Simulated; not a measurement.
Removal energies from the astatine ion At8+, [Xe] 4f14 5d(3/2: 4, 5/2: 5), by Delta-SCF beside the eigenvalue of the level emptied. Calculated with a radial shooting solver on a logarithmic mesh with Libxc functionals: Dirac Kohn-Sham, PBE, spin-unpolarised, spherical densities, finite nucleus; Fermi nuclear charge, rms radius of each element as measured or else 0.836 A^(1/3) + 0.57 fm. Sub-shells are occupied by j as written (lower j first in brackets).

| removed from | final configuration | Delta-SCF (eV) | -eigenvalue (eV) |
|---|---|---|---|
| 5d5/2 | [Xe] 4f14 5d(3/2: 4, 5/2: 4) | 151.00 | 140.97 |
| 5d3/2 | [Xe] 4f14 5d(3/2: 3, 5/2: 5) | 155.58 | 145.34 |
| 5p3/2 | [Kr] 4d10 4f14 5s2 5p(1/2: 2, 3/2: 3) 5d(3/2: 4, 5/2: 5) | 225.85 | 214.49 |
| 5p1/2 | [Kr] 4d10 4f14 5s2 5p(1/2: 1, 3/2: 4) 5d(3/2: 4, 5/2: 5) | 257.19 | 245.08 |

Run times: 5 timed runs behind this took 0.2 to 0.21 s of wall time each (median 0.21 s), on one thread (processor not recorded).
